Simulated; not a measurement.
Input and output for `CB(Cl)Br`.

```yaml
crystal:
  periodic: [false, false, false]
  atoms:
    - {symbol: C, position_ang: [0.052620, 0.696003, 0.029142]}
    - {symbol: B, position_ang: [0.020033, -0.730231, 0.005348]}
    - {symbol: Cl, position_ang: [0.993143, -1.626353, 0.914602]}
    - {symbol: Br, position_ang: [-1.121981, -1.569589, -1.045968]}
    - {symbol: H, position_ang: [0.754517, 1.064856, 0.642847]}
    - {symbol: H, position_ang: [0.205437, 1.052873, -0.900073]}
    - {symbol: H, position_ang: [-0.847373, 1.049973, 0.311967]}
basis:
  gaussian: {orbitals: cc-pVTZ-DK}
hamiltonian: {xc: {name: wB97X-V}}
accuracy: high
```

```sh
$ dft run in.yaml --threads 2 --pin off --events-out ev --progress --plain --max-ram 32768MiB --backend cpu
```

Shortened log:

```
Functional definition: wB97X-V
2959 factors; integrals over basis functions are off by at most 4.6e-9 eV
405 factors; integrals over basis functions are off by at most 2.2e-9 eV
mean field evaluation 1: about -85235.3086 eV, gradient 4.0e1 eV
mean field evaluation 2: about -85237.2303 eV, gradient 2.6e1 eV
mean field evaluation 4: about -85238.5859 eV, gradient 1.3e0 eV
mean field evaluation 8: about -85238.6879 eV, gradient 9.8e-2 eV
mean field evaluation 16: about -85238.6880 eV, gradient 2.3e-5 eV
mean field -85238.68798210 eV, -3132.4640064843 hartree, gradient 5.8e-8 eV, S^2 0.000000; 0 other end points of the search recorded, 0 dependent functions left out
reference -85238.68798195 eV, -3132.4640064789 hartree; 33, 33 occupied and 146, 146 virtual orbitals, 2959 factors
Total energy: -85238.68798195 eV, -3132.4640064789 hartree
Relativity: scalar
```

Hardware: 2 threads of a server CPU on a shared host. Wall time 45 s, peak host memory 1.2 GiB.
